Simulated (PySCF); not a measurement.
**Magnetic susceptibility: `O=C(Cl)c1sccc1Br`, C₅H₂BrClOS**

Molfile (atoms numbered from 1):
```
C5H2BrClOS
     RDKit          3D

 11 11  0  0  0  0  0  0  0  0999 V2000
    2.8290    0.6347    0.2479 O   0  0  0  0  0  0  0  0  0  0  0  0
    2.0848   -0.2587   -0.0019 C   0  0  0  0  0  0  0  0  0  0  0  0
    2.7209   -1.8765   -0.3917 Cl  0  0  0  0  0  0  0  0  0  0  0  0
    0.6481   -0.2296   -0.0402 C   0  0  0  0  0  0  0  0  0  0  0  0
   -0.3038   -1.6240   -0.4262 S   0  0  0  0  0  0  0  0  0  0  0  0
   -1.7488   -0.7296   -0.2451 C   0  0  0  0  0  0  0  0  0  0  0  0
   -1.5344    0.5722    0.0947 C   0  0  0  0  0  0  0  0  0  0  0  0
   -0.1630    0.8633    0.2127 C   0  0  0  0  0  0  0  0  0  0  0  0
    0.4750    2.5637    0.6672 Br  0  0  0  0  0  0  0  0  0  0  0  0
   -2.6938   -1.2127   -0.3985 H   0  0  0  0  0  0  0  0  0  0  0  0
   -2.3086    1.2999    0.2552 H   0  0  0  0  0  0  0  0  0  0  0  0
  1  2  2  0
  2  3  1  0
  2  4  1  0
  4  5  1  0
  5  6  1  0
  6  7  2  0
  7  8  1  0
  8  9  1  0
  8  4  2  0
  6 10  1  0
  7 11  1  0
M  END
```

Computed with PySCF, GIAO KT3/pcSseg-1 magnetisability, rotational g tensor and spin-rotation constants, non-relativistic, gas phase. Geometry: GFN2-xTB.

The calculation is non-relativistic, which matters for the atoms heavier than Zn.

Task: How diamagnetic is it, and how anisotropic?

Result: Isotropic -1665 × 10⁻³⁰ J/T², or -100.3 × 10⁻⁶ cm³/mol; principal values -2092, -1512, -1391 × 10⁻³⁰ J/T², anisotropy 649 × 10⁻³⁰ J/T² (root of half the summed squared differences of the principal values). The susceptibility is in cgs units.

Task: Split it along the inertial axes a, b, c into diamagnetic and paramagnetic parts about the centre of mass, with the quadrupole moment.

Result: 
```
axis  χ (10⁻⁶ cm³/mol)  diamagnetic (10⁻⁶ cm³/mol)  paramagnetic (10⁻⁶ cm³/mol)  summed x² of all electrons (Å²)  quadrupole Θ (D Å)
   a             -91.0                     -1023.0                        932.0                            389.0               -0.53
   b             -83.8                     -1719.4                       1635.6                            224.9               +5.04
   c            -126.0                     -2604.3                       2478.4                             16.3               -4.51
```
Anisotropies 2χaa − χbb − χcc = +27.7 and 2χbb − χaa − χcc = +49.4 × 10⁻⁶ cm³/mol. Θ is traceless in Buckingham's convention.

Task: And the rotational g tensor?

Result: 
```tsv
axis	rotational constant (GHz)	g	nuclear part	electronic part
a	1.2562	-0.0244	0.5256	-0.5500
b	0.6375	-0.0155	0.4743	-0.4899
c	0.4229	-0.0008	0.4916	-0.4924
```
Asymmetric top; isotopes 79Br, 12C, 35Cl, 1H, 16O, 32S; no vibrational averaging.

The PySCF run behind this (11 atoms in its input) took 84 s on one thread of Arm Neoverse N1, with a peak memory of 0.75 GiB. The host was shared, so the time is rough.
